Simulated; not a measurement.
Reactions of CH3K (`[CH3][K]`).

Program: an electronic-structure code. Geometries: PBE0-D4/def2-TZVP. ΔE: electronic, gas phase. CCSD(T)/CBS is the MP2 limit (def2-TZVPP, def2-QZVPP) plus CCSD(T) − MP2 in def2-TZVPP, frozen cores. This one scheme is used for every species. Functionals use def2-TZVPP. def2 core potentials past Kr. For I, K outer-core shells are correlated without core-valence functions, which leaves a few kJ/mol of doubt a bond. Scalar relativity is left out up to krypton. Each species was taken in one conformer, which may not be the lowest.

| reaction | CCSD(T)/CBS(def2) (kJ/mol) |
| --- | --- |
| `[CH3][K]` + H–F → `[F][K]` + CH₄ | ? |
| `[CH3][K]` + `IC1=C[SiH2]1` → `[K][I]` + `CC1=C[SiH2]1` | -348 |
| `[CH3][K]` + HCl → `[Cl][K]` + CH₄ | ? |
| `[CH3][K]` + `OB(S)S` → `COB(S)S` + `[KH]` | 54 |
| `[CH3][K]` + H₂ → `[KH]` + CH₄ | -61 |
| `[CH3][K]` + `[CH3][Al]([OH])[SiH2]F` → `[F][K]` + `C[SiH2][Al]([CH3])[OH]` | -112 |

(1) Fill in the missing values. (Best estimate.)

Largest T1 diagnostic: 0.017, for `[KH]`.

Answers

(1) The program gave: `[CH3][K]` + H–F → `[F][K]` + CH₄: -240.4 kJ/mol; `[CH3][K]` + HCl → `[Cl][K]` + CH₄: -319.9 kJ/mol.

Wall-clock times of runs on species here (2 to 14 atoms): PBE0-D4/def2-TZVPP single point (15 runs), 0.05 to 4.5 s each; MP2/def2-QZVPP single point (4 runs), 19 to 43 s each. They ran on 2 to 4 threads of various AMD EPYC, Arm Neoverse and Intel Xeon processors (where recorded). Some hosts were shared with other jobs. The program was a development build.
